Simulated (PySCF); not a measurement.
PBE against CAM-B3LYP for molecules with a metal or metalloid centre: dipole moment.

Values in D, from PySCF. Where two bases are given, the first is that of PBE. CAM-B3LYP is a level with its own limits.

| system | basis | PBE | CAM-B3LYP | PBE − CAM-B3LYP |
|---|---|---|---|---|
| C[SiH2]/C=C/[Si](F)(F)F singlet | def2-TZVP | 3.48 | 3.63 | -0.15 |
| Al(Me)(OH)2(HOMe) singlet | def2-TZVP | 3.83 | 3.98 | -0.15 |
| Ge(Br)3(Et) singlet | def2-TZVP | 2.64 | 2.69 | -0.05 |
| CB(C)C[SiH](C)C singlet | def2-SVP | 0.62 | 0.54 | 0.08 |
| Al(H)2(OH)(NH3) singlet | def2-TZVP | 4.10 | 4.09 | 0.01 |
| Ge(F)2(I)2 singlet | def2-TZVP | 2.05 | 2.25 | -0.20 |
| B(H)2(NHiPr) singlet | def2-TZVP | 2.23 | 2.06 | 0.17 |
| Sn(Me)(NH2)3 singlet | def2-TZVP | 1.28 | 1.44 | -0.15 |
| Ge(H)(Vi)2(OH) singlet | def2-TZVP | 1.46 | 1.65 | -0.19 |
| [SiH3]/C=C/[Si](Cl)(Cl)Cl singlet | def2-TZVP | 1.65 | 1.79 | -0.14 |
| Se(NH2)(SH) singlet | def2-TZVP | 1.79 | 1.71 | 0.08 |
| Ga(F)(NH2)2 singlet | def2-TZVP | 2.88 | 2.97 | -0.09 |
| Si(OH)3(SMe) singlet | def2-TZVP | 0.52 | 0.48 | 0.04 |
| Ga2(mu-NH2)2(H)4 singlet | def2-TZVP | 0.04 | 0.04 | 0.00 |
| OB(O)O[SiH2]OB(O)O singlet | def2-TZVP | 1.09 | 1.27 | -0.18 |
| Al(F)(Br)(Me) singlet | def2-TZVP | 2.10 | 2.16 | -0.05 |
| Sn(Cl)2(SiH3)2 singlet | def2-TZVP | 3.52 | 3.85 | -0.33 |
| OB(O)c1ccc([Si](O)(O)O)cc1 singlet | def2-SVP | 2.16 | 2.24 | -0.08 |
| Al(H)(Me)(SMe) singlet | def2-TZVP | 0.82 | 0.97 | -0.15 |
| Si(Cl)2(I)(Me) singlet | def2-TZVP | 1.82 | 1.88 | -0.06 |
| Si(H)2(Br)(OH) singlet | def2-TZVP | 1.45 | 1.52 | -0.07 |
| B(H)(Me)(OEt) singlet | def2-TZVP | 1.84 | 1.86 | -0.02 |
| Cd(Br)(NH2) singlet | def2-TZVP | 2.46 | 2.50 | -0.04 |
| Al(H)3(OMe2) singlet | def2-TZVP | 5.19 | 5.39 | -0.19 |

Q: What do these rows say about the size and sign of the difference from CAM-B3LYP?

A: The mean difference from CAM-B3LYP is -0.08 D (median -0.08) and the mean absolute one 0.11 D (median 0.08); PBE lies above in 5 and below in 19 of 24 cases. It is closest for Ga2(mu-NH2)2(H)4 singlet (0.00), Al(H)2(OH)(NH3) singlet (0.01), B(H)(Me)(OEt) singlet (-0.02) and furthest off for Sn(Cl)2(SiH3)2 singlet (-0.33), Ge(F)2(I)2 singlet (-0.20), Al(H)3(OMe2) singlet (-0.19).
